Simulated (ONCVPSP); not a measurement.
## How hard is this Cm (Z = 96) ONCV potential?

- Element: Cm
- Generator: ONCVPSP 4.0.1
- Type: optimised norm-conserving Vanderbilt (ONCV)
- Functional: BLYP
- Relativity: scalar-relativistic
- Frozen core: [Xe] 4f14 5d10
- Valence charge: 18
- Reference configuration: 5f7 6s2 6p6 6d1 7s2
- Partial waves: 6s+7s: rc 2.15 bohr, ncon 3, nbas 6, qcut 6.3 1/bohr, 2 projectors; 6p: rc 1.90 bohr, ncon 5, nbas 8, qcut 4.7 1/bohr, 3 projectors, debl 0.8 Ha; 6d: rc 2.95 bohr, ncon 4, nbas 8, qcut 3.5 1/bohr, 2 projectors, debl 3.6 Ha; 5f: rc 1.70 bohr, ncon 5, nbas 10, qcut 11.5 1/bohr, 1 projector
- Local potential: polynomial inside 1.65 bohr (lpopt 5, dvloc0 2 Ha)
- Core correction: none

In the p channel the program set the typed energies aside and used -0.946, 0.250, 1.050 Ha.

For each optimised wave give the share of its norm inside rc, the residual kinetic energy above qcut (Ha) and the cutoffs (Ha) for errors of 10, 1, 0.1 and 0.01 mHa per electron.

| wave | norm inside rc | residual KE | 10 mHa | 1 mHa | 0.1 mHa | 0.01 mHa |
| --- | --- | --- | --- | --- | --- | --- |
| 6s | 0.956 | 1.2e-06 | 10.5 | 13.6 | 16.0 | 18.0 |
| 7s | 0.069 | 3.6e-07 | 8.2 | 12.1 | 15.0 | 17.1 |
| 6p | 0.690 | 9.2e-03 | 10.9 | 42.1 | 52.8 | 59.1 |
| p projector 2 | 0.101 | 3.6e-03 | 8.2 | 14.6 | 40.3 | 64.3 |
| p projector 3 | 0.070 | 4.8e-03 | 8.9 | 14.9 | 41.0 | 72.5 |
| 6d | 0.519 | 1.9e-04 | 3.8 | 5.2 | 7.7 | 23.6 |
| d projector 2 | 0.145 | 1.8e-02 | 6.5 | 7.9 | 26.6 | 33.7 |
| 5f | 0.830 | 2.2e-07 | 41.2 | 48.8 | 55.0 | 59.6 |

The occupied waves need 49 Ha and 55 Ha for 1 and 0.1 mHa. 1 of 4 tests not solved or not reliable.

Run time: the ONCVPSP run behind this took 5.9 s (wall time) on one thread (processor not recorded).
